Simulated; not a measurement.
Reaction (redistribution): `N[Si](F)(Cl)Br` + `CO[SiH2]OC` → `N[SiH](F)Cl` + `CO[SiH](Br)OC`

Gas-phase electronic energies from the program, PBE0-D4/def2-TZVP geometries. CCSD(T)/CBS adds triple-zeta CCSD(T) − MP2 to the extrapolated MP2 energy (def2 sets, frozen cores). Functionals use def2-TZVPP. B3LYP here is the variant with VWN-RPA as its local correlation; programs differ in this. For Br outer-core shells are correlated without core-valence functions, which leaves a few kJ/mol of doubt a bond. Scalar relativity is left out up to krypton. One conformer a species, not always the lowest.

| level | ΔE (kJ/mol) | difference from CCSD(T)/CBS |
| --- | --- | --- |
| PBE-D4 | -13.7 | 2.5 |
| r2SCAN-D4 | -16.1 | 0.1 |
| PBE0-D4 | -14.5 | 1.7 |
| B3LYP-D4 | -14.6 | 1.6 |
| ωB97X-V | -14.6 | 1.6 |
| ωB97M-V | -14.7 | 1.5 |
| B2PLYP | -15.9 | 0.3 |
| PBE | -14.5 | 1.7 |
| r2SCAN | -16.2 | 0.0 |
| PBE0 | -15.2 | 1.0 |
| B3LYP | -16.0 | 0.2 |
| HF/def2-TZVPP | -18.6 | -2.4 |
| MP2/def2-TZVPP | -15.5 | 0.7 |
| SCS-MP2/def2-TZVPP | -15.4 | 0.8 |
| CCSD/def2-TZVPP | -15.9 | 0.3 |
| CCSD(T)/def2-TZVPP | -15.6 | 0.6 |
| HF/def2-QZVPP | -18.9 | -2.7 |
| MP2/def2-QZVPP | -16.0 | 0.2 |
| SCS-MP2/def2-QZVPP | -16.1 | 0.1 |
| HF/CBS(def2) | -19.0 | -2.8 |
| MP2/CBS(def2) | -16.2 | 0.0 |
| CCSD/CBS(def2) | -16.6 | -0.4 |
| CCSD(T)/CBS | -16.2 | 0 |

Largest T1 diagnostic among the species: 0.011.

CCSD(T)/CBS has its own doubt, a few kJ/mol and more with outer-core shells, so smaller differences from it don't rank the levels.

Wall-clock times of runs on species here (7 to 13 atoms): PBE-D4/def2-TZVPP single point (4 runs), 2.6 to 4.7 s each on 2 to 4 threads, plus one NVIDIA H100 GPU for one of the runs; PBE0-D4/def2-TZVP vibrational analysis (3 runs), 2.3 to 3.4 min each on 2 to 4 threads. They ran on AMD EPYC 7R13 or Intel Xeon Platinum 8259CL (where recorded). Some hosts and some GPUs were shared, so the times are rough. The program was a development build.
